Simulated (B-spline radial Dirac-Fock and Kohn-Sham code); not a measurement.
These are calculated numbers from an atomic code on a B-spline grid; the model is ΔSCF Dirac-Fock with Breit, self-energy and vacuum polarisation, finite nucleus, configuration average. Free neutral atoms up to Cf, the lines Kα1, Kβ1, Lα1, Lβ1, Lβ2, Lγ1, Lℓ and Mα1 where both subshells are closed (so no Lα of most 3d metals and no Mα of most lanthanides); Na, Y were not searched.

**Question.** Tl Lβ1 is computed at 12212.5 eV. Which of the searched lines of other elements lie within 113 eV and could overlap it in an energy-dispersive spectrum?

**Answer.** Pu Lℓ at 12115.4 eV (-97).

**Question.** I Kα1 is computed at 28609.9 eV. Which of the searched lines of other elements lie within 212 eV and could overlap it in an energy-dispersive spectrum?

**Answer.** Sn Kβ1 at 28482.0 eV (-128).

**Question.** Cm Lα1 is computed at 14957.7 eV. Which of the searched lines of other elements lie within 130 eV and could overlap it in an energy-dispersive spectrum?

**Answer.** Rb Kβ1 at 14957.4 eV (0); Ra Lβ2 at 14836.4 eV (-121).
